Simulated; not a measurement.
Q: All-electron atom: Pa+ in [Rn] 5f2 6d1 7d1 (not the ground configuration). Calculated with a radial shooting solver on a logarithmic mesh with Libxc functionals: Dirac Kohn-Sham, PBE, spin-unpolarised, spherical densities, point nucleus; open shells are shared between the two j in proportion to 2j + 1. Some entries of the table are withheld. Estimate them.

| orbital | occ. | eigenvalue (eV) | <r> (bohr) | <1/r> (bohr^-1) |
|---|---|---|---|---|
| 1s1/2 | 2 | -112802.9 | 0.01386 | 120.7 |
| 2s1/2 | 2 | -20985.36 | 0.05744 | 30.41 |
| 2p1/2 | 2 | -20223.12 | 0.04660 | 30.30 |
| 2p3/2 | 4 | -16595.51 | 0.05670 | 22.50 |
| 3s1/2 | 2 | -5282.920 | 0.1495 | (1) |
| 3p1/2 | 2 | -4937.810 | 0.1406 | (2) |
| 3p3/2 | 4 | -4104.387 | 0.1588 | (3) |
| 3d3/2 | 4 | -3557.996 | 0.1370 | (4) |
| 3d5/2 | 6 | -3388.036 | 0.1424 | (5) |
| 4s1/2 | 2 | -1342.317 | 0.3256 | 4.739 |
| 4p1/2 | 2 | -1187.587 | 0.3242 | 4.624 |
| 4p3/2 | 4 | -971.5613 | 0.3605 | 3.916 |
| 4d3/2 | 4 | -725.1449 | 0.3579 | 3.735 |
| 4d5/2 | 6 | -685.3221 | 0.3688 | 3.588 |
| 4f5/2 | 6 | -361.8279 | 0.3597 | 3.315 |
| 4f7/2 | 8 | -351.5634 | 0.3651 | 3.260 |
| 5s1/2 | 2 | -302.1563 | 0.6826 | 2.090 |
| 5p1/2 | 2 | -242.7876 | 0.7117 | 1.977 |
| 5p3/2 | 4 | -192.5503 | 0.7909 | 1.716 |
| 5d3/2 | 4 | -105.9391 | 0.8915 | 1.491 |
| 5d5/2 | 6 | -98.5346 | 0.9200 | 1.437 |
| 6s1/2 | 2 | -54.3600 | 1.512 | 0.8789 |
| 6p1/2 | 2 | (6) | 1.692 | 0.7763 |
| 6p3/2 | 4 | (7) | 1.918 | 0.6708 |
| 5f5/2 | 0.857143 | -11.4578 | 1.531 | 0.8781 |
| 5f7/2 | 1.14286 | -10.7384 | 1.577 | 0.8542 |
| 6d3/2 | 0.4 | -10.5928 | 2.792 | 0.4555 |
| 6d5/2 | 0.6 | -9.9694 | 2.910 | 0.4362 |
| 7d3/2 | 0.4 | -3.5108 | 7.749 | 0.1603 |
| 7d5/2 | 0.6 | -3.4304 | 7.886 | 0.1582 |

A: 
(1) 3s1/2 <1/r> (bohr^-1): 11.07
(2) 3p1/2 <1/r> (bohr^-1): 10.96
(3) 3p3/2 <1/r> (bohr^-1): 8.902
(4) 3d3/2 <1/r> (bohr^-1): 8.805
(5) 3d5/2 <1/r> (bohr^-1): 8.386
(6) 6p1/2 eigenvalue (eV): -37.4197
(7) 6p3/2 eigenvalue (eV): -29.2141

Cost: the run behind this took 0.26 s on one thread (processor not recorded).
